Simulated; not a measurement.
Consider the substitution at a C–O bond: `OC(O)F` + `[SiH3]S` → `OC(F)S[SiH3]` + H₂O.

Computed with an electronic-structure code on PBE0-D4/def2-TZVP structures; ΔE is electronic, products minus reactants. CBS: MP2 limit from def2 TZ/QZ plus the TZ coupled-cluster correction, frozen cores. This one scheme is used for every species. DFT in def2-TZVPP. HSE06 is defined as in plane-wave codes. Each species was taken in one conformer, which may not be the lowest.

Problem. Is it downhill or uphill in electronic energy at CCSD(T)/CBS, and by how much? (Best estimate.)

Solution. The calculation gave: Uphill: ΔE = +10.7 kJ/mol.

Problem. What do these levels give: B97M-V, PBE0-D4, HSE06-D4, BHLYP-D4, B2PLYP, PBE, BLYP, r2SCANh, CAM-B3LYP, HF/def2-TZVPP, HF/def2-QZVPP, SCS-MP2/def2-QZVPP? (Best estimate.)

Solution. The program gave: B97M-V 20.5, PBE0-D4 15.9, HSE06-D4 16.0, BHLYP-D4 23.4, B2PLYP 20.9, PBE 15.0, BLYP 20.3, r2SCANh 20.1, CAM-B3LYP 28.4, HF/def2-TZVPP 45.5, HF/def2-QZVPP 44.5, SCS-MP2/def2-QZVPP 13.2 kJ/mol.

Largest T1 diagnostic among the species: 0.012.

In def2-TZVPP, CCSD(T) changes the Hartree–Fock value by −25.7 kJ/mol (the triples alone add −4.8 kJ/mol) and MP2 changes it by −32.4 kJ/mol. At CCSD(T), def2-SVP lies +31.4 kJ/mol from the extrapolated value and def2-TZVPP +9.1 kJ/mol. From r2SCAN to r2SCAN0 (25 % exact exchange), in def2-TZVPP and without D4, ΔE moves by +4.5 kJ/mol.

Wall times of runs on species here (3 to 10 atoms): CCSD(T)/def2-SVP single point (4 runs), 0.15 to 5.5 s each; BHLYP-D4/def2-TZVPP single point (4 runs), 0.25 to 4.8 s each; PBE0-D4/def2-TZVP relaxation (4 runs), 0.8 to 50 s each; PBE0-D4/def2-TZVP vibrational analysis (4 runs), 0.8 s to 2.7 min each. They ran on 2 to 4 threads of Arm Neoverse V1 (where recorded). Some hosts were shared, so the times are rough. The program was a development build.
